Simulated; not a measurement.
`C=COBO` + `C=[CH][GaH][GeH3]` → `O[BH][GaH][GeH3]` + `C=COC=C`  (formal exchange of groups at a B–O bond)

Program: an electronic-structure code. Geometries: PBE0-D4/def2-TZVP. ΔE: electronic, gas phase. CBS: MP2 limit from def2 TZ/QZ plus the TZ coupled-cluster correction, frozen cores. DFT in def2-TZVPP. For Ga, Ge outer-core shells are correlated without core-valence functions, which leaves a few kJ/mol of doubt a bond. Scalar relativity is left out up to krypton. One conformer a species, not always the lowest.

`C=COBO`:

```xyz
10

C    -0.767   -1.291   -0.907
C     0.380   -0.639   -1.010
O     0.970    0.087   -0.025
B     0.292    0.930    0.804
O     1.001    1.448    1.835
H    -1.137   -1.851   -1.755
H    -1.352   -1.290    0.004
H     0.983   -0.663   -1.912
H    -0.858    1.205    0.604
H     0.488    2.063    2.361
```

`C=[CH][GaH][GeH3]`:

Cartesian coordinates in Å:
```
C 1.595 1.241 -0.330
C 0.398 1.704 0.031
Ga -1.105 0.497 0.341
Ge -0.768 -1.909 0.051
H 1.783 0.178 -0.465
H 2.447 1.895 -0.506
H 0.286 2.781 0.148
H -2.511 1.056 0.771
H -1.070 -2.674 1.355
H -1.719 -2.477 -1.022
H 0.664 -2.293 -0.372
```

`O[BH][GaH][GeH3]`:

Cartesian coordinates in Å:
```
O 2.438 -0.111 -1.160
B 1.362 0.707 -1.105
Ga -0.536 -0.126 -0.770
Ge -1.460 -0.475 1.479
H 3.271 0.351 -1.297
H 1.533 1.898 -1.222
H -1.519 -0.536 -1.936
H -0.525 -0.029 2.622
H -1.777 -1.966 1.722
H -2.788 0.288 1.668
```

`C=COC=C`:

Z-matrix (Å, degrees):
```
C
C 1 1.326
H 1 1.082 2 123.1
H 1 1.081 2 118.8 3 -178.6
O 2 1.356 1 127.2 3 -1.9
H 2 1.084 1 122.6 3 177.1
C 5 1.361 2 118.1 1 -17.4
C 7 1.322 5 121.8 2 149.5
H 7 1.087 5 114.6 2 -33.5
H 8 1.081 7 119.6 5 175.2
H 8 1.083 7 121.5 5 -4.0
```

| level | ΔE (eV) | difference from CCSD(T)/CBS |
| --- | --- | --- |
| PBE-D4 | 1.86 | -0.27 |
| revPBE-D4 | 1.85 | -0.28 |
| BLYP-D4 | 1.95 | -0.18 |
| r2SCAN-D4 | 2.00 | -0.13 |
| CAM-B3LYP-D4 | 2.06 | -0.07 |
| ωB97X-V | 2.02 | -0.11 |
| revPBE | 1.82 | -0.31 |
| r2SCAN | 2.00 | -0.13 |
| PBE0 | 1.94 | -0.19 |
| r2SCANh | 2.03 | -0.10 |
| HF/def2-SVP | 2.22 | 0.09 |
| CCSD/def2-SVP | 2.15 | 0.02 |
| CCSD(T)/def2-SVP | 2.14 | 0.01 |
| HF/def2-TZVPP | 2.21 | 0.08 |
| HF/CBS(def2) | 2.22 | 0.09 |
| CCSD/CBS(def2) | 2.15 | 0.02 |
| CCSD(T)/CBS | 2.13 | 0 |

Largest T1 diagnostic among the species: 0.014.

Leaving LDA and LC-ωPBE aside and taking each functional with its dispersion term where it has one, the values, not all of them listed here, spread over 0.29 eV, from revPBE-D4 to BHLYP-D4. From BLYP to BHLYP (50 % exact exchange), in def2-TZVPP and without D4, ΔE moves by +0.20 eV.

CCSD(T)/CBS has its own doubt, a few kJ/mol and more with outer-core shells, so smaller differences from it don't rank the levels.

Wall-clock times of runs on species here (10 to 11 atoms): revPBE-D4/def2-TZVPP single point (4 runs), 0.85 to 2.5 s each; LC-wPBE/def2-TZVPP single point (4 runs), 1.1 to 3 s each; PBE0-D4/def2-TZVPP single point (4 runs), 1.1 to 3.2 s each; B3LYP-D4/def2-TZVPP single point (4 runs), 1.9 to 5 s each; CCSD(T)/def2-SVP single point (4 runs), 2.3 to 8 s each; PBE0-D4/def2-TZVP vibrational analysis (4 runs), 60 s to 2.6 min each. They ran on 2 to 4 threads of various AMD EPYC, Arm Neoverse and Intel Xeon processors. The hosts were shared with other jobs. The program was a development build.
